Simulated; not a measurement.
Values are calculated unless marked as measured or tabulated.
All-electron atom: Nb I in [Kr] 4d4 5s0.75 5p0.25 (fractional occupations, a model configuration).

Code: a radial shooting solver on a logarithmic mesh with Libxc functionals. Model: scalar-relativistic Kohn-Sham, LDA (Slater exchange, Perdew-Wang correlation), spin-polarised, spherical densities, finite nucleus; open shells are filled with parallel spins first (spin-orbit coupling, left out, can overturn this in heavy ions); Fermi nuclear charge, rms radius 4.324 fm.

Energy parts (Ry):
total: -7631.13625
kinetic: 7854.70527
electron-nucleus: -18393.39783
Hartree: 3136.87771
exchange-correlation: -229.32140

Orbitals (lengths in bohr, moments of r in powers of bohr; r(90%) holds 90 % of the orbital's charge):
| orbital | occ. | eigenvalue (Ry) | r(90%) | <r^2> |
|---|---|---|---|---|
| 1s up | 1 | -1380.379 | 0.0647 | 0.001761 |
| 1s down | 1 | -1380.379 | 0.0647 | 0.001761 |
| 2s up | 1 | -193.1237 | 0.244 | 0.02951 |
| 2s down | 1 | -193.1004 | 0.244 | 0.02951 |
| 2p up | 3 | -172.5784 | 0.225 | 0.02321 |
| 2p down | 3 | -172.5603 | 0.225 | 0.02321 |
| 3s up | 1 | -32.17059 | 0.657 | 0.2261 |
| 3s down | 1 | -32.15314 | 0.657 | 0.2261 |
| 3p up | 3 | -25.45634 | 0.676 | 0.2323 |
| 3p down | 3 | -25.43738 | 0.676 | 0.2321 |
| 3d up | 5 | -14.44336 | 0.696 | 0.2267 |
| 3d down | 5 | -14.41798 | 0.695 | 0.2264 |
| 4s up | 1 | -4.34515 | 1.70 | 1.530 |
| 4s down | 1 | -4.21142 | 1.69 | 1.513 |
| 4p up | 3 | -2.59965 | 1.95 | 1.966 |
| 4p down | 3 | -2.45003 | 1.93 | 1.935 |
| 5s up | 0.75 | -0.35852 | 5.33 | 14.61 |
| 4d up | 4 | -0.30115 | 3.61 | 5.921 |
| 5s down | 0 | -0.22048 | 6.09 | 18.35 |
| 4d down | 0 | -0.12898 | 4.02 | 7.196 |
| 5p up | 0.25 | -0.12206 | 7.61 | 28.73 |
| 5p down | 0 | -0.04322 | 10.6 | 53.18 |

The highest occupied level is 5p up at -1.661 eV. The configuration is held as typed, so some empty levels lie below it. The density falls to 0.001 e/bohr^3 at r = 4.79 bohr. The electron density at the nucleus is 8.369e+04 e/bohr^3 (large components only). The spin density at the nucleus is 5.614 e/bohr^3 (1s -0.002, 2s -0.426, 3s 0.079, 4s -1.883, 5s 7.847). Summed over all electrons, <r^2> = 60.88 bohr^2, which gives a Langevin (diamagnetic) susceptibility term of -48.2 x 10^-6 cm^3/mol. Spin moment in Bohr magnetons: 5.

The calculation behind this took 0.19 s on one thread (processor not recorded).
